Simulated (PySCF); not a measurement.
# C₆ coefficients of unlike pairs at PBE0

Calculated with PySCF 2.14 from the dipole response of each species, C₆(A,B) = (3/π) ∫ α_A(iu) α_B(iu) du, in atomic units, from isotropic polarisabilities. For ions this is the dispersion term alone; charge-induced terms of lower order in 1/R come first.

| species | configuration | basis | relativity | α (bohr³) | C₆ (like pair) |
| --- | --- | --- | --- | --- | --- |
| At³⁺ | [Xe] 4f14 5d10 6s2 6p2 (3P) | aug-cc-pwCVTZ-PP with ECP60MDF (8s7p6d4f1g) | core potential | 11.25 | 78.06 |
| O⁺ | [He] 2s2 2p3 (4S) | aug-cc-pCVQZ-DK (9s8p6d4f2g) | spin-free X2C | 2.636 | 5.140 |
| N⁺ | [He] 2s2 2p2 (3P) | aug-cc-pVTZ (5s4p3d2f) | none | 3.879 | 8.371 |
| Kr³⁺ | [Ar] 3d10 4s2 4p3 (4S) | aug-cc-pVQZ-PP with one added diffuse shell each of s, p, d, f, g type with ECP10MDF (8s7p6d4f3g) | core potential | 5.477 | 21.28 |

Task: Estimate C₆ for N⁺ with At³⁺.

Result: The integral gives 25.49. The combination rule 2 C_A C_B / (C_A α_B/α_A + C_B α_A/α_B) gives 25.53 and the geometric mean 25.56.

No spin-orbit coupling is included, so At³⁺, close to jj coupling, stand for model states.

The other pairs:

```
      pair     C₆
  Kr³⁺, O⁺  10.43
Kr³⁺, At³⁺  40.66
    N⁺, O⁺  6.499
  Kr³⁺, N⁺  13.30
  O⁺, At³⁺  19.96
```
